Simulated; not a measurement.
Saddle point of CH3BF3, doublet (CH₃BF₃ ([BH3][C]([F])([F])[F]) → CHF₃ ([F][CH]([F])[F]) + BH₂; bonds formed: H1–C3; bonds broken: H1–B2, B2–C3), PBE0-D4/def2-TZVP structure:

```
8
angstrom
H -0.0058 -0.2584 0.7855
B 1.1659 -0.6091 0.2766
C -0.7674 0.3694 -0.0645
F -1.9292 -0.1571 0.2920
F -0.6470 0.2876 -1.3755
F -0.7149 1.6309 0.3118
H 1.8547 0.3449 0.1261
H 1.0436 -1.6080 -0.3519
```

Energies are electronic, without zero-point energy. Barriers and step energies count from the start structure reached by relaxing down the imaginary mode; all methods use the PBE0-D4 structures, on which another method's saddle can fall below an end. Computed with an electronic-structure code (basis: def2-TZVPP, with def2-QZVPP for the basis limit); correlated methods freeze the cores; orbitals are unrestricted. B3LYP uses VWN-RPA correlation. Extrapolation: Hartree–Fock as exp(−7.88 √X), correlation as X^−2.97.

```csv
method,barrier (kcal/mol),step energy (kcal/mol)
SPW92,18.78,20.06
PBE-D4,?,11.58
BLYP-D4,16.61,7.08
r2SCAN-D4,16.06,8.38
B97M-V,16.42,6.29
PBE0-D4,16.61,7.16
B3LYP-D4,16.60,4.23
r2SCAN0-D4,16.26,5.24
BHLYP-D4,16.65,-0.83
CAM-B3LYP-D4,17.34,3.88
wB97X-V,?,5.04
wB97M-V,17.35,5.29
B2PLYP,16.11,1.67
PBE-QIDH,16.13,2.47
RPA on PBE,16.23,0.59
HF,14.22,-16.33
MP2,?,-1.67
CCSD,14.97,-2.63
CCSD(T),15.09,-0.34
```

Problem. Fill in the withheld barriers. (To be estimated.)

Solution. The calculation gives: MP2 14.70; wB97X-V 18.13; PBE-D4 16.77 kcal/mol. Each is the energy of the saddle less that of the start structure, by the same method.

For comparison, the barrier by CCSD(T) at an estimated basis limit (MP2 extrapolated from triple and quadruple zeta, plus CCSD(T) − MP2 in triple zeta) is 15.19 kcal/mol.

T1 diagnostic: at most 0.016. ⟨S²⟩ of the unrestricted Hartree–Fock references: 0.75 to 0.77 (a pure state has 0.75).

Labels in which every atom is bracketed show which atoms are joined, not bond orders.

For scale, one of the runs: CCSD(T)/def2-TZVPP, 197 basis functions, launched by `dft run in.yaml --threads 8 --pin off --events-out ev --progress --plain --max-ram 19148MiB`. Hardware: 8 CPU threads of an Arm Neoverse V1, shared host. Wall time 3.2 min; peak host memory 7.3 GiB.
